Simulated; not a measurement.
Gd V, configuration [Xe] 4f6. All-electron calculation, Dirac Kohn-Sham, LDA (Slater exchange, Perdew-Zunger correlation), spin-unpolarised, spherical densities, finite nucleus; open shells fill j = l - 1/2 first; Fermi nuclear charge, rms radius 5.1569 fm. Program: a radial shooting solver on a logarithmic mesh with Libxc functionals.

Normalised radial functions P(r) = r R(r) (large component), r in bohr:

r           4d5/2    5p1/2
0.001387   0.0000   0.0047
0.00185    0.0000   0.0066
0.002467   0.0001   0.0095
0.003265   0.0002   0.0138
0.004354   0.0004   0.0203
0.005807   0.0009   0.0302
0.007684   0.0021   0.0444
0.01025    0.0046   0.0655
0.01367    0.0101   0.0950
0.01809    0.0212   0.1326
0.02412    0.0441   0.1779
0.03192    0.0863   0.2199
0.04257    0.1637   0.2424
0.05678    0.2899   0.2141
0.07512    0.4631   0.1098
0.1002     0.6635  -0.0769
0.1336     0.7958  -0.2763
0.1768     0.7171  -0.3458
0.2358     0.2990  -0.1610
0.3145    -0.4129   0.2296
0.4162    -1.0933   0.5087
0.5551    -1.3939   0.3581
0.7404    -1.1713  -0.2157
0.9796    -0.6981  -0.7844
1.307     -0.2814  -0.9826
1.743     -0.0727  -0.7507
2.306     -0.0114  -0.3793
3.075     -0.0008  -0.1148
4.102     0.0000  -0.0186
5.427     0.0000  -0.0015

4d5/2: eigenvalue -191.04 eV, 1 radial node at r = 0.269 bohr, <r> = 0.637 bohr, 90 % of the charge inside 0.957 bohr. 5p1/2: eigenvalue -70.854 eV, 3 radial nodes at r = 0.0900, 0.268, 0.673 bohr, <r> = 1.42 bohr, 90 % of the charge inside 2.05 bohr.

Timing: the run behind this took 0.14 s of wall time on one thread (processor not recorded).
